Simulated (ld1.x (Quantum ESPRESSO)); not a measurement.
# plutonium (Pu): ultrasoft pseudisation with revPBE, scalar-relativistic reference atom.

| Item | Value |
| --- | --- |
| Element | Pu (Z = 94) |
| Generator | ld1.x (Quantum ESPRESSO) 7.5 |
| Type | ultrasoft |
| Functional | revPBE |
| Relativity | scalar-relativistic |
| Frozen core | [Xe] 4f14 5d10 |
| Valence charge | 16 |
| Reference configuration | 5f5 6s2 6p6 6d0 7s0 7p0 (charge +3) |
| Partial waves | 6s (bound): rcut 1.85, rcutus 2.26 bohr; 7s (bound, empty): rcut 1.85, rcutus 2.26 bohr; 6p (bound): rcut 2.15, rcutus 2.65 bohr; 7p (bound, empty): rcut 2.15, rcutus 2.65 bohr; 6d (bound, empty): rcut 3.25, rcutus 4.25 bohr; 6d channel at -1.1 Ry: rcut 3.25, rcutus 4.25 bohr; 5f (bound): rcut 1.05, rcutus 1.40 bohr; 5f channel at -1.35 Ry: rcut 1.05, rcutus 1.40 bohr |
| Local potential | all-electron potential smoothed inside 2.70 bohr (lloc = -2) |
| Core correction | none |
| Augmentation charge | built from norm-conserving waves at rcut, not smoothed further |

Problem. Does the generator finish with these settings?

Solution. Yes, a potential is produced.

Problem. Is the overlap operator S = 1 + Σ q|β⟩⟨β| positive definite (Bessel basis up to 400 Ry)?

Solution. No: its lowest eigenvalue is -20.075, in the d channel, so the generalised eigenproblem breaks down once the basis is large enough.

Test run stopped at test 1 of 7 (negative rho).

An occupied level of the Bessel-basis test differs from the generator's by 0.95 Ry, so cutoffs and ghosts were not judged. Its overlap operator is not positive definite in a basis up to 400 Ry (lowest eigenvalue d -20.08), so the file is unfit for use: the generalised eigenproblem breaks down once the basis is large enough, and its test numbers describe a broken file.

The calculation behind this took 2.5 s (wall time) on one thread (processor not recorded).
